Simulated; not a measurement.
`COC(=O)C(=O)OC`, charge 0, multiplicity 1.

(1) Give a relaxed structure at PBE0-D4/def2-TZVP. (Estimate.)

Results:

(1) Computed: 
Z-matrix (Å, degrees):
```
C
O 1 1.426
H 1 1.091 2 110.4
H 1 1.087 2 105.7 3 119.8
H 1 1.091 2 110.4 3 -120.5
C 2 1.323 1 114.9 3 60.2
C 6 1.536 2 109.9 1 180.0
O 6 1.197 2 125.9 1 0.0
O 7 1.197 6 124.2 2 -0.3
O 7 1.323 6 109.9 2 179.7
C 10 1.426 7 114.9 6 180.0
H 11 1.091 10 110.4 7 60.3
H 11 1.091 10 110.4 7 -60.1
H 11 1.087 10 105.7 7 -179.9
```
Point group C2h.
This is one stationary point; other conformers may exist.

Wall-clock time of a run on this molecule: PBE0-D4/def2-TZVP vibrational analysis, 2 min. It ran on one NVIDIA H100 GPU, with 2 threads of AMD EPYC 7R13. Shared host and GPU; development build.
